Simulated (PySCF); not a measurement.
**Distorted geometries of La(CN)3**

La(CN)3 (singlet). PySCF 2.14.0, RKS BP86, La def2-SVP with ECP46, C def2-SVP, N def2-SVP; non-relativistic Hamiltonian with scalar-relativistic core potentials where named; density fitting; no spin-orbit coupling. Relaxed geometry:

```xyz
7

La    0.0000    0.0000   -0.4517
C     2.4048    0.0000    0.1682
N     3.5738    0.0000    0.3421
C    -1.2024    2.0826    0.1682
N    -1.7869    3.0950    0.3421
C    -1.2024   -2.0826    0.1682
N    -1.7869   -3.0950    0.3421
```

Problem. Order these distorted geometries by energy above the relaxed one, lowest first.
A.
```xyz
7

La    0.0116    0.0107   -0.5372
C     2.3770   -0.0592    0.2601
N     3.5794    0.0065    0.3236
C    -1.2002    2.1175    0.3344
N    -1.8052    3.1599    0.3432
C    -1.1859   -2.1366    0.0484
N    -1.7768   -3.0989    0.3065
```
B.
```xyz
7

La   -0.0003   -0.0093   -0.4351
C     2.4184   -0.0379    0.1699
N     3.5155   -0.0114    0.2807
C    -1.2106    2.1064    0.1442
N    -1.7681    3.0737    0.3649
C    -1.2184   -2.0777    0.1443
N    -1.7366   -3.0438    0.4101
```
C.
```xyz
7

La    0.0323   -0.0450   -0.4237
C     2.4673   -0.0044    0.2389
N     3.5375    0.0402    0.3455
C    -1.0634    2.1088    0.1623
N    -1.8249    3.1242    0.3027
C    -1.3885   -2.1983    0.1450
N    -1.7604   -3.0254    0.3083
```

Solution. A (0.17 eV), B (0.70 eV), C (8.03 eV).

Problem. Which forces (eV/Å) act in the one that lies 0.70 eV up?

Solution. 
```
La    0.06   0.26  -0.01
C   -11.06  -0.24  -1.15
N    11.00   0.25   1.13
C     2.75  -4.79  -1.07
N    -2.67   4.64   1.04
C     3.13   5.82  -1.56
N    -3.20  -5.94   1.61
```
Forces carry noise of the integration grid, about 0.01 to 0.03 eV/Å.

Time and hardware: 4 timed runs behind this (inputs of 7 atoms) took 7.8 to 88 s of wall time each, on 2 threads of Arm Neoverse N1. The hosts were shared, so the times are rough.
